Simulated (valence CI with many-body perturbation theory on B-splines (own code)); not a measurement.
## Ac48+: calculated level list

Level of theory: relativistic CI+MBPT: five valence electrons over a frozen Dirac-Fock core [Kr], radial functions for each j: 7 s, 7 p, 8 d, 6 f, 4 g, 1 h, with the one-electron correlation potential Σ1, the two-electron term Σ2, the three-electron term Σ3, Breit, model QED; selected CI, second order for the rest, scaled by the run's own slope (own B-spline code, finite nucleus).

The last digits are not significant, and no measured levels were compared; by estimate large intervals hold to a few tenths of a per cent, small ones and those within an open d or f shell to about a per cent. Excitations out of the core, of the other parity, are not computed and may begin above about 174 eV (a cautious bound); beyond it only levels of the ground parity were kept, without lifetimes.

Levels 1 to 37 of 37, with energies above the lowest level, (4d3/2^4 4d5/2) J=5/2. "Leading %" is the weight of the configuration and term that name the level; weights of strongly mixed levels are sums over their largest components and can fall short. In the jj column 3d3/2^4 stands for four electrons in 3d with j = 3/2. Lifetimes count E1, E2, E3, M1 and M2 decay at the calculated energies, and are blank where another channel may lead or the interval is too uncertain; long ones can be off by a factor of two.

| No. | Configuration | Term | J | E (eV) | Leading % | Lifetime | Second component | Leading jj |
| --- | --- | --- | --- | --- | --- | --- | --- | --- |
| 1 | 4d⁵ | ²D | 5/2 | 0.00 | 26 |  | 23 % 4d⁵ ⁴P | 4d3/2^4 4d5/2 (98 %) |
| 2 | 4d⁵ | ⁶S | 5/2 | 41.24 | 32 | 872 ns | 22 % 4d⁵ ²F | 4d3/2^3 4d5/2^2 (97 %) |
| 3 | 4d⁵ | ⁴G | 7/2 | 47.07 | 30 | 1.88 μs | 25 % 4d⁵ ²F | 4d3/2^3 4d5/2^2 (99 %) |
| 4 | 4d⁵ | ⁴D | 3/2 | 47.90 | 38 | 882 ns | 27 % 4d⁵ ⁴P | 4d3/2^3 4d5/2^2 (99 %) |
| 5 | 4d⁵ | ²H | 11/2 | 48.31 | 46 |  | 30 % 4d⁵ ⁴G | 4d3/2^3 4d5/2^2 (99 %) |
| 6 | 4d⁵ | ²G | 9/2 | 50.72 | 35 | 1.45 ms | 24 % 4d⁵ ⁴G | 4d3/2^3 4d5/2^2 (98 %) |
| 7 | 4d⁵ | ²D | 5/2 | 52.54 | 37 | 48.7 μs | 23 % 4d⁵ ⁴D | 4d3/2^3 4d5/2^2 (97 %) |
| 8 | 4d⁵ | ⁴P | 1/2 | 54.49 | 36 | 240 μs | 34 % 4d⁵ ²S | 4d3/2^3 4d5/2^2 (96 %) |
| 9 | 4d⁵ | ²F | 7/2 | 54.59 | 40 | 40.5 μs | 36 % 4d⁵ ²G | 4d3/2^3 4d5/2^2 (99 %) |
| 10 | 4d⁵ | ²D | 3/2 | 63.57 | 64 | 11.3 μs | 18 % 4d⁵ ⁴F | 4d3/2^3 4d5/2^2 (96 %) |
| 11 | 4d⁵ | ⁶S | 5/2 | 87.69 | 38 | 442 ns | 26 % 4d⁵ ²D | 4d3/2^2 4d5/2^3 (96 %) |
| 12 | 4d⁵ | ⁴D | 7/2 | 92.26 | 52 | 772 ns | 42 % 4d⁵ ⁴G | 4d3/2^2 4d5/2^3 (99 %) |
| 13 | 4d⁵ | ⁴G | 11/2 | 93.00 | 51 | 1.15 μs | 49 % 4d⁵ ²I | 4d3/2^2 4d5/2^3 (99 %) |
| 14 | 4d⁵ | ⁴G | 9/2 | 93.74 | 64 | 1.15 μs | 34 % 4d⁵ ²G | 4d3/2^2 4d5/2^3 (98 %) |
| 15 | 4d⁵ | ⁴D | 1/2 | 95.67 | 79 | 616 ns | 18 % 4d⁵ ²S | 4d3/2^2 4d5/2^3 (99 %) |
| 16 | 4d⁵ | ²I | 13/2 | 96.02 | 100 |  |  | 4d3/2^2 4d5/2^3 (100 %) |
| 17 | 4d⁵ | ⁴P | 3/2 | 96.73 | 54 | 464 ns | 35 % 4d⁵ ⁴F | 4d3/2^2 4d5/2^3 (98 %) |
| 18 | 4d⁵ | ²F | 5/2 | 97.13 | 42 | 822 ns | 33 % 4d⁵ ⁴D | 4d3/2^2 4d5/2^3 (98 %) |
| 19 | 4d⁵ | ²H | 9/2 | 100.23 | 52 | 723 ns | 47 % 4d⁵ ⁴F | 4d3/2^2 4d5/2^3 (100 %) |
| 20 | 4d⁵ | ²G | 7/2 | 101.24 | 61 | 2.31 μs | 35 % 4d⁵ ²F | 4d3/2^2 4d5/2^3 (99 %) |
| 21 | 4d⁵ | ⁴F | 5/2 | 101.95 | 65 | 672 ns | 26 % 4d⁵ ²D | 4d3/2^2 4d5/2^3 (99 %) |
| 22 | 4d⁵ | ²D | 3/2 | 102.05 | 82 | 1.74 μs | 16 % 4d⁵ ⁴D | 4d3/2^2 4d5/2^3 (96 %) |
| 23 | 4d⁵ | ⁴P | 1/2 | 105.15 | 48 | 939 ns | 43 % 4d⁵ ²P | 4d3/2^2 4d5/2^3 (93 %) |
| 24 | 4d⁵ | ²G | 7/2 | 105.61 | 48 | 1.35 μs | 32 % 4d⁵ ²F | 4d3/2^2 4d5/2^3 (98 %) |
| 25 | 4d⁵ | ²G | 9/2 | 109.83 | 80 | 2.47 μs | 10 % 4d⁵ ²H | 4d3/2^2 4d5/2^3 (99 %) |
| 26 | 4d⁵ | ²P | 3/2 | 116.67 | 74 | 2.37 μs | 23 % 4d⁵ ²D | 4d3/2^2 4d5/2^3 (98 %) |
| 27 | 4d⁵ | ²D | 5/2 | 119.04 | 81 | 1.45 μs | 9 % 4d⁵ ²F | 4d3/2^2 4d5/2^3 (97 %) |
| 28 | 4d⁵ | ⁴P | 5/2 | 139.73 | 34 | 298 ns | 26 % 4d⁵ ²F | 4d3/2 4d5/2^4 (98 %) |
| 29 | 4d⁵ | ²F | 7/2 | 144.52 | 28 | 432 ns | 26 % 4d⁵ ⁴F | 4d3/2 4d5/2^4 (99 %) |
| 30 | 4d⁵ | ⁴D | 3/2 | 145.77 | 32 | 349 ns | 28 % 4d⁵ ²D | 4d3/2 4d5/2^4 (99 %) |
| 31 | 4d⁵ | ²H | 11/2 | 145.84 | 54 | 557 ns | 27 % 4d⁵ ²I | 4d3/2 4d5/2^4 (99 %) |
| 32 | 4d⁵ | ²G | 9/2 | 148.82 | 50 | 608 ns | 20 % 4d⁵ ⁴F | 4d3/2 4d5/2^4 (98 %) |
| 33 | 4d⁵ | ²D | 5/2 | 150.98 | 57 | 554 ns | 23 % 4d⁵ ²F | 4d3/2 4d5/2^4 (97 %) |
| 34 | 4d⁵ | ²G | 7/2 | 152.62 | 49 | 602 ns | 36 % 4d⁵ ²F | 4d3/2 4d5/2^4 (98 %) |
| 35 | 4d⁵ | ²P | 1/2 | 155.47 | 42 | 594 ns | 38 % 4d⁵ ²S | 4d3/2 4d5/2^4 (96 %) |
| 36 | 4d⁵ | ²D | 3/2 | 163.87 | 73 | 479 ns | 15 % 4d⁵ ²P | 4d3/2 4d5/2^4 (97 %) |
| 37 | 4d⁵ | ²D | 5/2 | 195.92 | 36 |  | 24 % 4d⁵ ²F | 4d5/2^5 (98 %) |

The ionisation energy to 4d⁴ ³P0 of the next ion comes out as 2641.4 eV (NIST: 2639 ± 4 eV (theoretical)). All 37 levels together are meant to be complete up to 173.79 eV.

Run time: the run behind this needed 7.6 min of wall time on one thread of Intel Xeon at 2.3 GHz. The host was shared, so the time is rough.
